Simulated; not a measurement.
C$_{2}$H$_{9}$BOSi, SMILES `B[SiH](C)CO`, charge 0, multiplicity 1.

Q: Give a relaxed structure at PBE0-D4/def2-TZVP. (Estimate.)

A: The calculation gave: 
Z-matrix (Å, degrees):
```
Si
C 1 1.882
C 1 1.898 2 109.3
B 1 2.014 2 108.3 3 -120.0
H 1 1.497 2 109.7 3 120.0
H 2 1.093 1 109.9 3 -64.6
H 2 1.092 1 111.8 3 175.1
H 2 1.092 1 110.2 3 54.3
O 3 1.426 1 110.8 2 -66.4
H 3 1.094 1 110.2 2 50.7
H 3 1.099 1 111.8 2 168.6
H 4 1.201 1 123.2 2 105.5
H 4 1.197 1 121.1 2 -72.5
H 9 0.961 3 107.9 1 -58.7
```
This is one stationary point; other conformers may exist.

Wall time of a run on this molecule: PBE0-D4/def2-TZVP vibrational analysis, 2.5 min. It ran on 4 threads of AMD EPYC 9B14. Shared host; development build.
